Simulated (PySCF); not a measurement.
Lowest triplet excitation (TDA) (eV) of eight compounds of closed-shell metals: TDA-PBE beside TDA-B3LYP, computed with PySCF for isolated molecules in the bases named; differences from unrounded values. The eight are the first of their class met in an unordered collection, after screening for sound electronic states; none was chosen by its value. Each molecule has one DFT geometry for both levels.

```tsv
molecule	basis	TDA-B3LYP
CH4ClGaO, SMILES [CH3][Ga]([OH])[Cl]	def2-SVPD	5.94
CH₃Cl₂GaO, SMILES C[O][Ga]([Cl])[Cl]	def2-SVPD	4.64
C₂H₅AlF₂, SMILES C[CH2][Al]([F])[F]	def2-SVPD	5.85
C2H9AlN2, SMILES [NH](C)[AlH][NH]C	def2-SVPD	4.76
CH5GaO3, SMILES C[O][Ga]([OH])[OH]	def2-SVPD	5.04
Al(F)(Cl)(vinyl) (C₂H₃AlClF), SMILES [Al]([CH]=C)([Cl])[F]	def2-SVPD	3.99
AlClFH₃OSi, SMILES [F][Al]([Cl])[O][SiH3]	def2-SVPD	6.04
Al(H)2(OH)(HOMe) (CH7AlO2), SMILES CO.[OH][AlH2] (of its parts, which are bonded in the computed structure), neutral, multiplicity 1	def2-SVPD	5.38
```

Estimate the TDA-PBE values and say how TDA-PBE differs from TDA-B3LYP over the set. (Estimate from the structure and the level; the computed values follow.)


| molecule | TDA-PBE | difference |
|---|---|---|
| CH4ClGaO, SMILES [CH3][Ga]([OH])[Cl] | 5.52 | -0.42 |
| CH₃Cl₂GaO, SMILES C[O][Ga]([Cl])[Cl] | 4.02 | -0.62 |
| C₂H₅AlF₂, SMILES C[CH2][Al]([F])[F] | 5.45 | -0.40 |
| C2H9AlN2, SMILES [NH](C)[AlH][NH]C | 4.30 | -0.46 |
| CH5GaO3, SMILES C[O][Ga]([OH])[OH] | 4.36 | -0.68 |
| Al(F)(Cl)(vinyl) (C₂H₃AlClF), SMILES [Al]([CH]=C)([Cl])[F] | 4.04 | 0.05 |
| AlClFH₃OSi, SMILES [F][Al]([Cl])[O][SiH3] | 5.33 | -0.70 |
| Al(H)2(OH)(HOMe) (CH7AlO2), SMILES CO.[OH][AlH2] (of its parts, which are bonded in the computed structure), neutral, multiplicity 1 | 4.67 | -0.71 |
TDA-PBE lies below TDA-B3LYP in 7 and above it in 1 of the eight; the mean signed difference is -0.49 and the largest -0.71 eV.
